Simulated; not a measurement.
Species: the dubnium ion Db+. Configuration: [Rn] 5f14 6d2 7s2 (the NIST ground configuration). All-electron calculation, scalar-relativistic Kohn-Sham, PBE, spin-polarised, spherical densities, finite nucleus; open shells are filled with parallel spins first (spin-orbit coupling, left out, can overturn this in heavy ions); Fermi nuclear charge, rms radius 5.96 fm (estimated from 0.836 A^(1/3) + 0.57 fm). Program: a radial shooting solver on a logarithmic mesh with Libxc functionals.

Local quantities along the radius. ELF = 1/(1 + alpha^2) is the electron localisation function; alpha = (tau - tau_W)/tau_unif compares the Pauli kinetic energy density with that of the uniform gas (summed over spins); 4 pi r^2 rho is in e/bohr; s = |grad rho|/(2 (3 pi^2)^(1/3) rho^(4/3)) is the reduced gradient; r v_xc is r times the local exchange-correlation potential of spin up (hartree bohr). tau is taken from the large components.

r (bohr)    ELF    alpha  4 pi r^2 rho       s    r v_xc
0.00107   1.000  0.01985         49.45  0.9290   -0.2045
0.001266  0.999  0.02258         58.99  0.8696   -0.2211
0.001485  0.999  0.02587         69.23  0.8223   -0.2389
0.001743  0.999  0.03009         80.55  0.7835   -0.2587
0.002062  0.999  0.03591         93.40  0.7516   -0.2814
0.002419  0.998  0.04335         106.3  0.7293   -0.3048
0.002839  0.997  0.05351         119.3  0.7147   -0.3296
0.003332  0.995  0.06775         131.8  0.7075   -0.3553
0.003941  0.992  0.08947         143.5  0.7080   -0.3826
0.004625  0.986   0.1204         152.3  0.7159   -0.4082
0.005428  0.973   0.1676         158.0  0.7301   -0.4324
0.00642   0.943   0.2457         159.9  0.7496   -0.4553
0.007534  0.883   0.3645         157.7  0.7679   -0.4741
0.008842  0.769   0.5487         152.0  0.7764   -0.4895
0.01038   0.602   0.8139         144.8  0.7589   -0.5020
0.01227   0.433    1.145         138.4  0.6911   -0.5132
0.0144    0.345    1.379         136.9  0.5728   -0.5267
0.0169    0.347    1.371         143.0  0.4326   -0.5573
0.01999   0.442    1.124         158.6  0.3219   -0.6209
0.02346   0.583   0.8464         179.7  0.2838   -0.7008
0.02754   0.700   0.6553         200.8  0.3029   -0.7791
0.03231   0.750   0.5772         213.9  0.3567   -0.8417
0.03822   0.720   0.6232         212.3  0.4263   -0.8815
0.04486   0.599   0.8190         197.1  0.4744   -0.8927
0.05264   0.428    1.155         178.4  0.4536   -0.8880
0.06227   0.348    1.368         170.4  0.3294   -0.9046
0.07307   0.432    1.147         181.7  0.2136   -0.9978
0.08575   0.599   0.8179         202.6  0.2047    -1.131
0.1006    0.695   0.6627         212.4  0.2805    -1.226
0.119     0.646   0.7398         194.8  0.3866    -1.246
0.1397    0.456    1.093         161.9  0.4276    -1.200
0.1639    0.328    1.430         141.0  0.3075    -1.170
0.1939    0.448    1.110         147.3  0.1642    -1.308
0.2276    0.647   0.7383         161.1  0.1984    -1.471
0.2671    0.708   0.6422         152.4  0.3283    -1.531
0.3134    0.601   0.8155         116.9  0.4787    -1.453
0.3707    0.353    1.353         77.92  0.5207    -1.291
0.4351    0.310    1.492         61.60  0.3227    -1.243
0.5105    0.518   0.9654         61.32  0.2165    -1.393
0.6039    0.642   0.7472         60.01  0.2925    -1.491
0.7087    0.599   0.8189         50.76  0.3949    -1.479
0.8317    0.509   0.9821         38.44  0.4637    -1.410
0.976     0.467    1.068         28.06  0.4974    -1.344
1.155     0.487    1.027         19.90  0.5481    -1.294
1.355     0.497    1.005         13.69  0.6479    -1.232
1.59      0.443    1.122         8.746  0.7830    -1.143
1.881     0.338    1.400         5.187  0.9006    -1.038
2.207     0.283    1.591         3.219  0.9386   -0.9592
2.59      0.322    1.451         2.106  0.9766   -0.9095
3.04      0.418    1.181         1.365   1.158   -0.8503
3.596     0.462    1.078        0.7686   1.599   -0.7314
4.22      0.381    1.274        0.3682   2.358   -0.5971
4.952     0.206    1.962        0.1408   3.726   -0.5138
5.858     0.056    4.087       0.03841   6.631   -0.4243
6.874     0.008    10.82      0.008010   12.75   -0.2926
8.067     0.001    38.18      0.001152   27.48   -0.1667
9.466     0.000    183.7     0.0001092   67.36  -0.08075

On this mesh the ELF has minima near r = 0.014, 0.062, 0.16, 0.44, 2.2 bohr, which separate the shells, and maxima near 0.032 (0.75), 0.10 (0.69), 0.27 (0.71), 0.60 (0.64), 1.4 (0.50), 3.6 (0.46).

Self-consistent cycle (total energy in hartree, residual of the potential): 1: -39436.63506, 2e+01; 2: -39449.26343, 1e+01; 3: -39448.98747, 2e+00; 4: -39447.97106, 2e-01; 5: -39447.99559, 3e-01; 6: -39448.00131, 5e-03; 7: -39448.00300, 2e-03; 8: -39448.00298, 5e-04; 9: -39448.00299, 2e-04; 10: -39448.00299, 6e-05; 11: -39448.00299, 2e-05; 12: -39448.00299, 1e-06; 13: -39448.00299, 4e-08; 14: -39448.00299, 2e-08.

The run behind this took 0.51 s of wall time on one thread of Arm Neoverse N1. The host was shared with other jobs.
